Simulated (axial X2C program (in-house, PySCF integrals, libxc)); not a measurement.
## Nuclear properties of NaLr⁻

Calculated with an axial X2C code built on PySCF integrals: two-component X2C with atomic mean-field Coulomb and Gaunt terms, Gaussian nuclei, basis Lr dyall-cv3z, Na dyall-av3z with contracted cores.

R = 3.872 Å (near the PBE0 minimum at charge -1 of the determinant lowest at the starting distance; the state shown can have its own minimum elsewhere).

Determinant lowest in the PBE0 search, Ω = 1/2 (⟨Sz⟩ = -0.24, ⟨Lz⟩ = 0.74 at PBE0), spin on the atoms Lr -0.48, Na 0.24:

| level | Eeff magnitude (GV/cm) | Ws magnitude Lr (kHz) | A∥/gI Lr (MHz) | qzz Lr (a.u.) | A∥/gI Na (MHz) | qzz Na (a.u.) |
| --- | --- | --- | --- | --- | --- | --- |
| PBE0 | 62.8 | 247 | 6760 | -2.72 | 68.5 | -0.05 |
| HF | 108 | 415 | 8230 | -4.66 | 34.1 | -0.12 |
| B3LYP | 57.8 | 233 | 5440 | -2.88 | 56.3 | -0.03 |
| TPSSh | 54.3 | 214 | 6270 | -2.69 | 65.7 | -0.06 |
| PBE50 | 86.4 | 337 | 7100 | -3.42 | 80 | -0.06 |

Eeff is the effective electric field on the electron electric dipole moment in this Ω state and Ws the scalar–pseudoscalar constant of the nucleus named (defined with the proton number Z and per Ω); A∥ (defined per Ω) follows by multiplying with gI = μI/(I μN); qzz is the electric field gradient, eQq0 = 234.96 MHz × Q/barn × qzz. The operators were transformed with the bare-nucleus X2C matrices; with these basis sets, hyperfine constants and field gradients can be off by tens of per cent, and where levels differ in sign neither size nor sign is settled.

Each state is one determinant with collinear spin. Unrestricted Hartree–Fock can overshoot spin polarisation at the nuclei. For an anion, determinants above electron detachment, or with a positive highest level, are held by the basis set. States lie within half an eV, so the first need not be the ground state. Further determinants of the search, some of them spin-mixed, are not shown. Where a field gradient or hyperfine factor spreads by more than a factor of two over the levels, a constant derived from it is not to be relied on.

The run behind this (2 atoms in its input) took 36 s of wall time on one thread of Arm Neoverse N1. The host was shared, so the time is rough.
